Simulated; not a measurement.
CH8N2Si, closed shell: a saddle search.

Input (in.yaml):

```yaml
crystal:
  periodic: [false, false, false]
  atoms:
    - {symbol: Si, position_ang: [-0.342300, 0.495800, 0.223900]}
    - {symbol: N, position_ang: [1.342000, 0.477900, -0.586200]}
    - {symbol: N, position_ang: [-0.800100, 0.833400, -1.337000]}
    - {symbol: H, position_ang: [0.546400, 0.750200, -1.533900]}
    - {symbol: H, position_ang: [-0.238900, 1.483500, 1.308500]}
    - {symbol: C, position_ang: [-0.609100, -1.203600, 1.032300]}
    - {symbol: H, position_ang: [1.835900, -0.401500, -0.639500]}
    - {symbol: H, position_ang: [1.998600, 1.200100, -0.329000]}
    - {symbol: H, position_ang: [-1.704600, 1.038600, -1.729900]}
    - {symbol: H, position_ang: [0.075400, -1.390400, 1.855900]}
    - {symbol: H, position_ang: [-0.485200, -2.004000, 0.308200]}
    - {symbol: H, position_ang: [-1.618100, -1.279900, 1.426700]}
basis:
  gaussian: {orbitals: def2-SVP}
hamiltonian: {xc: pbe0, dispersion: d4}
saddle:
  max_steps: 30
```

Launched with

```bash
dft run in.yaml --threads 4 --pin off --events-out ev --progress --plain --max-ram 9574MiB
```

The run's output:

```
Functional definition: PBE0
  name "PBE0"
  cite "Adamo & Barone, J. Chem. Phys. 110, 6158 (1999) doi:10.1063/1.478522"
  cite "Perdew, Burke & Ernzerhof, Phys. Rev. Lett. 77, 3865 (1996) doi:10.1103/PhysRevLett.77.3865"
  parent pbe
  parameter a = 0.25
  parameter kappa = 0.804
  parameter beta = 0.06672455060314922
  exchange = (1 - a)*pbe_x(kappa = kappa, mu = beta*pi^2/3) + a*exact_x
  correlation = pbe_c(beta = beta)
1095 factors; integrals over basis functions are off by at most 4.4e-4 eV
mean field evaluation 1: about -11998.9334 eV, gradient 7.5e1 eV
mean field evaluation 2: about -11982.7433 eV, gradient 1.1e2 eV
mean field evaluation 4: about -12010.9190 eV, gradient 6.5e0 eV
mean field evaluation 8: about -12011.0214 eV, gradient 5.7e-1 eV
mean field evaluation 16: about -12011.0221 eV, gradient 2.3e-5 eV
mean field -12011.02212832 eV, -441.3969218526 hartree, gradient 2.3e-5 eV, S^2 0.000000; 0 other end points of the search recorded, 0 dependent functions left out
the calculation of the forces begins
reference -12011.02215670 eV, -441.3969228957 hartree; 21, 21 occupied and 79, 79 virtual orbitals, 1095 factors
saddle search: the rotation starts from a random direction (saddle.seed = 0)
these checks for a lower state are left out or cut short: stability, starts, cluster_reference, orbital_swaps, neighbouring_geometries, increment
1095 factors; integrals over basis functions are off by at most 4.3e-4 eV
mean field -12011.01166088 eV, -441.3965371812 hartree, gradient 1.1e-6 eV, S^2 0.000000; 0 other end points of the search recorded, 0 dependent functions left out
the calculation of the forces begins
reference -12011.01168921 eV, -441.3965382225 hartree; 21, 21 occupied and 79, 79 virtual orbitals, 1095 factors
these checks for a lower state are left out or cut short: stability, starts, cluster_reference, orbital_swaps, neighbouring_geometries, increment
1095 factors; integrals over basis functions are off by at most 4.4e-4 eV
mean field -12011.01415200 eV, -441.3966287283 hartree, gradient 2.8e-6 eV, S^2 0.000000; 0 other end points of the search recorded, 0 dependent functions left out
the calculation of the forces begins
reference -12011.01418038 eV, -441.3966297713 hartree; 21, 21 occupied and 79, 79 virtual orbitals, 1095 factors
these checks for a lower state are left out or cut short: stability, starts, cluster_reference, orbital_swaps, neighbouring_geometries, increment
1095 factors; integrals over basis functions are off by at most 4.3e-4 eV
mean field evaluation 32: about -12011.0216 eV, gradient 7.9e-4 eV
mean field -12011.02157399 eV, -441.3969014812 hartree, gradient 2.7e-6 eV, S^2 0.000000; 0 other end points of the search recorded, 0 dependent functions left out
the calculation of the forces begins
[...]
mean field -12011.00888477 eV, -441.3964351611 hartree, gradient 1.2e-6 eV, S^2 0.000000; 0 other end points of the search recorded, 0 dependent functions left out
the calculation of the forces begins
reference -12011.00891313 eV, -441.3964362033 hartree; 21, 21 occupied and 79, 79 virtual orbitals, 1095 factors
these checks for a lower state are left out or cut short: stability, starts, cluster_reference, orbital_swaps, neighbouring_geometries, increment
1095 factors; integrals over basis functions are off by at most 4.4e-4 eV
mean field -12011.01145520 eV, -441.3965296227 hartree, gradient 1.4e-6 eV, S^2 0.000000; 0 other end points of the search recorded, 0 dependent functions left out
the calculation of the forces begins
reference -12011.01148357 eV, -441.3965306651 hartree; 21, 21 occupied and 79, 79 virtual orbitals, 1095 factors
these checks for a lower state are left out or cut short: stability, starts, cluster_reference, orbital_swaps, neighbouring_geometries, increment
1095 factors; integrals over basis functions are off by at most 4.2e-4 eV
mean field -12011.01127387 eV, -441.3965229589 hartree, gradient 1.5e-6 eV, S^2 0.000000; 0 other end points of the search recorded, 0 dependent functions left out
the calculation of the forces begins
reference -12011.01130217 eV, -441.3965239990 hartree; 21, 21 occupied and 79, 79 virtual orbitals, 1095 factors
these checks for a lower state are left out or cut short: stability, starts, cluster_reference, orbital_swaps, neighbouring_geometries, increment
1095 factors; integrals over basis functions are off by at most 4.4e-4 eV
mean field -12011.01145207 eV, -441.3965295074 hartree, gradient 1.4e-6 eV, S^2 0.000000; 0 other end points of the search recorded, 0 dependent functions left out
the calculation of the forces begins
reference -12011.01148043 eV, -441.3965305499 hartree; 21, 21 occupied and 79, 79 virtual orbitals, 1095 factors
saddle step   1: F+E_penalty+E_count = -12011.20818321 eV  max|allowed force component| = 1.062e0 eV/Å  curvature = -10.2273 eV/Å²  mode residual = 6.81e-2 eV/Å²  Δτ_max = 0.0000 Å  (15 rotations, 19 force calls, 290 SCF iters)  cluster: 3 rotations left out, max|force component along them| = 2.974e-8 eV/Å
saddle step   2: F+E_penalty+E_count = -12011.21314278 eV  max|allowed force component| = 4.953e-1 eV/Å  curvature = -8.0012 eV/Å²  mode residual = 2.13e0 eV/Å²  Δτ_max = 0.0967 Å  (1 rotations, 3 force calls, 57 SCF iters)  cluster: 3 rotations left out, max|force component along them| = 5.780e-8 eV/Å
saddle step   3: F+E_penalty+E_count = -12011.23187973 eV  max|allowed force component| = 3.013e-1 eV/Å  curvature = -7.3389 eV/Å²  mode residual = 1.68e0 eV/Å²  Δτ_max = 0.0179 Å  (1 rotations, 3 force calls, 54 SCF iters)  cluster: 3 rotations left out, max|force component along them| = 3.727e-8 eV/Å
saddle step   4: F+E_penalty+E_count = -12011.23156507 eV  max|allowed force component| = 2.087e-1 eV/Å  curvature = -6.0466 eV/Å²  mode residual = 2.08e0 eV/Å²  Δτ_max = 0.0177 Å  (1 rotations, 3 force calls, 54 SCF iters)  cluster: 3 rotations left out, max|force component along them| = 8.073e-8 eV/Å
saddle step   5: F+E_penalty+E_count = -12011.22958485 eV  max|allowed force component| = 1.306e-1 eV/Å  curvature = -4.8651 eV/Å²  mode residual = 2.26e0 eV/Å²  Δτ_max = 0.0177 Å  (1 rotations, 3 force calls, 54 SCF iters)  cluster: 3 rotations left out, max|force component along them| = 8.987e-8 eV/Å
saddle step   6: F+E_penalty+E_count = -12011.22890722 eV  max|allowed force component| = 1.085e-1 eV/Å  curvature = -3.8702 eV/Å²  mode residual = 2.12e0 eV/Å²  Δτ_max = 0.0207 Å  (1 rotations, 3 force calls, 55 SCF iters)  cluster: 3 rotations left out, max|force component along them| = 7.963e-8 eV/Å
saddle step   7: F+E_penalty+E_count = -12011.22993444 eV  max|allowed force component| = 5.895e-2 eV/Å  curvature = -4.1080 eV/Å²  mode residual = 1.20e0 eV/Å²  Δτ_max = 0.0107 Å  (1 rotations, 3 force calls, 52 SCF iters)  cluster: 3 rotations left out, max|force component along them| = 4.192e-8 eV/Å
saddle step   8: F+E_penalty+E_count = -12011.23001486 eV  max|allowed force component| = 3.370e-2 eV/Å  curvature = -4.1476 eV/Å²  mode residual = 1.01e0 eV/Å²  Δτ_max = 0.0015 Å  (1 rotations, 11 force calls, 163 SCF iters)  cluster: 3 rotations left out, max|force component along them| = 5.011e-8 eV/Å
saddle search: the force at step 9 is within saddle.f_tol, and the search now checks the order of the point unasked, as it does wherever a lone molecule whose rigid rotations it leaves out would converge (saddle.isolated_cluster): at most 100 rotations across the mode and 202 force calls, two more next to a line or behind a second negative curvature, two more where it reads a positive, two for each turn that reads one and six more at each negative that it reads, and up to 22 at one that stands (24 where saddle.amplitude is under 0.005 Å), over each length that the point is read over (saddle.order_check: false declines the check)
saddle search: the rotation starts from a random direction (saddle.seed = 0)
saddle step   9: F+E_penalty+E_count = -12011.23014138 eV  max|allowed force component| = 2.219e-3 eV/Å  curvature = -4.3540 eV/Å² (error put at 0.0039; -4.3579 at half of saddle.amplitude)  mode residual = 8.02e-1 eV/Å²  Δτ_max = 0.0113 Å  (1 rotations, 63 force calls, 865 SCF iters)  order check (unasked): unresolved, curvature across the mode = +0.1084 eV/Å² (55 force calls)  cluster: 3 rotations left out, max|force component along them| = 7.115e-9 eV/Å
saddle search: converged; its order check could not tell the order of the point: after 52 rotations it read +0.108 eV/Å² across the mode with a residual of 9.32e-2 eV/Å², and holds the second-lowest curvature to +0.109 eV/Å² at the most. That shows no second curvature under the negative of saddle.curvature_tol, and does not show that there is none
Total energy: -12011.23016941 eV, -441.4045672217 hartree
Atom 0 at    -0.365042     0.472582     0.197335 Å, force    -0.000189     0.000013     0.000067 eV/Å
Atom 1 at     1.369184     0.465066    -0.584673 Å, force    -0.001003     0.000347    -0.001266 eV/Å
Atom 2 at    -0.858218     0.843831    -1.340765 Å, force    -0.001644     0.000703    -0.001086 eV/Å
Atom 3 at     0.646412     0.720267    -1.461232 Å, force     0.000224    -0.000373     0.001203 eV/Å
Atom 4 at    -0.270156     1.485329     1.310588 Å, force    -0.000052    -0.000045    -0.000190 eV/Å
Atom 5 at    -0.607307    -1.198984     1.019513 Å, force    -0.000038     0.000069     0.000344 eV/Å
Atom 6 at     1.874597    -0.416051    -0.672020 Å, force     0.000273    -0.000241     0.000216 eV/Å
Atom 7 at     2.017619     1.211383    -0.336330 Å, force    -0.000110    -0.000017     0.000239 eV/Å
Atom 8 at    -1.775184     1.054854    -1.712193 Å, force     0.002219    -0.000582     0.000839 eV/Å
Atom 9 at     0.088029    -1.352563     1.860825 Å, force     0.000010    -0.000204    -0.000471 eV/Å
Atom 10 at    -0.489390    -2.019211     0.294054 Å, force    -0.000174     0.000365     0.000044 eV/Å
Atom 11 at    -1.630543    -1.266404     1.424896 Å, force     0.000485    -0.000036     0.000059 eV/Å
Dipole moment:     0.579894    -0.198906     0.176752 e Å

[the SCF lines of later steps are left out]
```

The lines “mean field evaluation” count trial sets of orbitals through the whole run, from several starts and some on an approximate energy, so they need not fall steadily or lie above the final value.

Hardware: 4 CPU threads of an Intel Xeon 6975P-C, shared host. Wall time about 62 s.


The run ended normally. No guess of the unstable mode was given, so the search starts along a random direction and may reach another saddle than the intended one.